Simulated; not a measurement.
The numbers below are computed, except where a source is named.
All-electron atom: Cf34+ in [Kr] 4d10 4f12 5s2 5p2 5d2 (not the ground configuration). Level of theory: Dirac Kohn-Sham, PBE, spin-unpolarised, spherical densities, finite nucleus; open shells fill j = l - 1/2 first; Fermi nuclear charge, rms radius 5.84 fm (estimated from 0.836 A^(1/3) + 0.57 fm) (a radial shooting solver on a logarithmic mesh with Libxc functionals).

X-ray form factor f0, the Fourier transform of the density (f0(0) = 64):

sin(theta)/lambda (1/angstrom)  f0 (electrons)
0.05                                    63.893
0.1                                     63.575
0.15                                    63.052
0.2                                     62.333
0.25                                    61.431
0.3                                     60.363
0.4                                     57.801
0.5                                     54.808
0.6                                     51.549
0.8                                     44.825
1                                       38.524
1.25                                    31.848
1.5                                     26.589
2                                       19.516

Cost: the calculation behind this took 0.18 s on one thread (processor not recorded).
